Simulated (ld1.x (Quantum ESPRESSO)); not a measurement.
**PBE PAW dataset for silver, scalar-relativistic all-electron reference.**

| Quantity | Value |
| --- | --- |
| Element | Ag (Z = 47) |
| Generator | ld1.x (Quantum ESPRESSO) 7.5 |
| Type | PAW |
| Functional | PBE |
| Relativity | scalar-relativistic |
| Frozen core | [Ar] 3d10 4s2 |
| Valence charge | 17 |
| Reference configuration | 4p6 4d10 5s1 5p0 |
| Partial waves | 5s (bound): rcut 2.10, rcutus 2.90 bohr; 5s channel at 0.2 Ry: rcut 2.10, rcutus 2.90 bohr; 4p (bound): rcut 1.35, rcutus 1.50 bohr; 5p (bound, empty): rcut 1.35, rcutus 1.50 bohr; 4d (bound): rcut 1.35, rcutus 1.55 bohr; 4d channel at 0.75 Ry: rcut 1.35, rcutus 1.55 bohr |
| Local potential | all-electron potential smoothed inside 1.40 bohr (lloc = -1) |
| Core correction | Bessel-smoothed model core, default radius (core density twice the valence density) |
| Augmentation charge | PSQ, radius 1.20 bohr |

All-electron outer shells of the reference configuration (PBE, scalar-relativistic, ld1.x):

```csv
shell,level (eV),outermost node (bohr),outermost maximum (bohr)
3d,-358.48,–,0.27
4s,-95.05,0.44,0.82
4p,-58.57,0.44,0.87
4d,-7.44,0.43,1.04
5s,-4.40,1.11,2.49
5p,-0.74,1.25,3.86
```

Problem. Is a potential produced?

Solution. No. ld1.x (Quantum ESPRESSO) 7.5 stopped with "new_paw_hamiltonian: negative rho": the spherical valence density built from the smooth waves and the augmentation charge turned negative at some radius.

Time and hardware: the calculation behind this lasted 0.69 s of wall time on one thread (processor not recorded).
